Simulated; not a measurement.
Reactions of C₂H₉AlBN (`B[NH][Al]([CH3])[CH3]`).

Isolated molecules relaxed with PBE0-D4/def2-TZVP; ΔE leaves out vibrations. CCSD(T)/CBS is the MP2 limit (def2-TZVPP, def2-QZVPP) plus CCSD(T) − MP2 in def2-TZVPP, frozen cores. This one scheme is used for every species. DFT in def2-TZVPP. One conformer a species, not always the lowest.

```
                                                                            reaction  CCSD(T)/CBS(def2) (eV)
                `B[NH][Al]([CH3])[CH3]` + `BNC` → `BN(B)C` + `[CH3][Al]([CH3])[NH2]`                    0.35
`B[NH][Al]([CH3])[CH3]` + `CCN[SiH2]Cl` → `BN(CC)[SiH2]Cl` + `[CH3][Al]([CH3])[NH2]`                   -0.06
                    `B[NH][Al]([CH3])[CH3]` + `BN` → `[CH3][Al]([CH3])[NH2]` + `BNB`                    0.30
              `B[NH][Al]([CH3])[CH3]` + `OB(O)O` → `[CH3][Al]([CH3])[O]B(O)O` + `BN`                       ?
```

Fill in the missing values. (Best estimate.)

Computed: `B[NH][Al]([CH3])[CH3]` + `OB(O)O` → `[CH3][Al]([CH3])[O]B(O)O` + `BN`: -0.68 eV.

Largest T1 diagnostic: 0.012, for `BN`.

Wall times of runs on species here: PBE0-D4/def2-TZVP vibrational analysis (6 runs), 9 s to 3 min each. They ran on 2 to 4 threads of various AMD EPYC, Arm Neoverse and Intel Xeon processors (where recorded). Some shared hosts; development build.
